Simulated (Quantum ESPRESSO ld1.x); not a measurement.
Species: Es II. Configuration: [Rn] 5f9 6d2 7s1 (not the ground configuration). Calculated with ld1.x of Quantum ESPRESSO 7.5: Dirac Kohn-Sham, relativistic LDA (MacDonald-Vosko exchange, VWN5 correlation), spin-unpolarised, spherical densities, point nucleus; open shells are shared between the two j in proportion to 2j + 1.

Normalised radial functions P(r) = r R(r) (large component), r in bohr:

r,7s1/2,6d3/2
0.002089,0.0439,0.0002
0.002877,0.0489,0.0003
0.00393,0.0517,0.0006
0.005412,0.0502,0.0013
0.007394,0.0422,0.0027
0.01018,0.0243,0.0056
0.01391,-0.0035,0.0113
0.019,-0.0381,0.0222
0.02617,-0.0689,0.0422
0.03575,-0.0735,0.0730
0.04924,-0.0318,0.1135
0.06726,0.0473,0.1451
0.09263,0.1056,0.1317
0.1265,0.0573,0.0374
0.1729,-0.0831,-0.1157
0.2381,-0.1400,-0.2041
0.3253,0.0229,-0.0836
0.4479,0.2030,0.1893
0.6119,0.0717,0.3089
0.8427,-0.2462,0.0781
1.151,-0.2809,-0.3332
1.573,0.0726,-0.6330
2.166,0.5012,-0.6824
2.959,0.6471,-0.5316
4.075,0.4778,-0.3034
5.567,0.2135,-0.1214
7.667,0.0503,-0.0284
10.47,0.0057,-0.0035

7s1/2: eigenvalue -11.263 eV, 6 radial nodes at r = 0.0134, 0.0564, 0.145, 0.315, 0.658, 1.50 bohr, <r> = 3.28 bohr, 90 % of the charge inside 4.73 bohr. 6d3/2: eigenvalue -9.728 eV, 3 radial nodes at r = 0.137, 0.361, 0.897 bohr, <r> = 2.49 bohr, 90 % of the charge inside 3.84 bohr.

Timing: the run behind this took 2 s of wall time on one thread (processor not recorded).
